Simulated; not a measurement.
Minus the highest occupied eigenvalue as an estimate of the ionisation energy, Co20+ to Co26+. The LB94 potential has the -1/r tail that LDA and GGA lack but no energy functional. Calculated with a radial shooting solver on a logarithmic mesh with Libxc functionals: Dirac Kohn-Sham, LB94 model potential, spin-unpolarised, spherical densities, finite nucleus; open shells fill j = l - 1/2 first; Fermi nuclear charge, rms radius 3.7875 fm.

| species | configuration | HOMO | -e(HOMO) (eV) | <r> (bohr) | IE, NIST (eV) | kind |
|---|---|---|---|---|---|---|
| Co20+ | [He] 2s2 2p3 | 2p3/2 | 1700.2 | 0.209 | 1724 | semi-emp. |
| Co21+ | [He] 2s2 2p2 | 2p1/2 | 1829.3 | 0.203 | 1844 | semi-emp. |
| Co22+ | [He] 2s2 2p1 | 2p1/2 | 1943.2 | 0.199 | 1961 | semi-emp. |
| Co23+ | [He] 2s2 | 2s1/2 | 2110.4 | 0.232 | 2119 | semi-emp. |
| Co24+ | [He] 2s1 | 2s1/2 | 2208.7 | 0.230 | 2218.9 | theory |
| Co25+ | [He] | 1s1/2 | 9495.9 | 0.0557 | 9544.2 | theory |
| Co26+ | 1s1 | 1s1/2 | 9899.8 | 0.0550 | 10012.1 | theory |

Reference values: NIST Atomic Spectra Database (exp. = measured, semi-emp. = semi-empirical, theory = theoretical value adopted there). Spin polarisation and multiplet splitting are left out.

Beside tabulated values, note that spin-unpolarised runs miss the spin-polarisation part of the exchange energy of open shells.

Time and hardware: 7 timed runs behind this took 0.03 to 0.05 s of wall time each (median 0.05 s), on one thread (processor not recorded).
